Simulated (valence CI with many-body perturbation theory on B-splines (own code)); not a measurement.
Which ion has this spectrum?

A relativistic CI+MBPT calculation for an atom or ion with 51 electrons gives these levels (cm⁻¹):

| J | Parity | E | g |
| --- | --- | --- | --- |
| 5/2 | odd | 0 | 0.80 |
| 7/2 | odd | 417091 | 0.99 |
| 5/2 | odd | 432304 | 0.91 |
| 3/2 | odd | 441785 | 0.82 |
| 15/2 | odd | 465795 | 0.98 |
| 1/2 | odd | 466126 | 0.05 |
| 9/2 | odd | 484993 | 1.00 |
| 11/2 | odd | 498095 | 0.99 |
| 13/2 | odd | 505406 | 0.98 |
| 7/2 | odd | 534171 | 1.02 |
| 9/2 | odd | 562188 | 1.02 |
| 5/2 | odd | 580114 | 1.17 |
| 11/2 | odd | 597864 | 1.04 |
| 3/2 | odd | 603849 | 1.41 |

The energies are calculated, and their last digits are not significant.

Q: Which is it?
A. Ts66+
B. Mc64+
C. Og67+
D. Lv65+

A: C. Og67+, ground level (4f5/2^5) J=5/2.

The run behind this took 6.9 min on one thread of Intel Xeon at 2.3 GHz. The host was shared with other jobs.
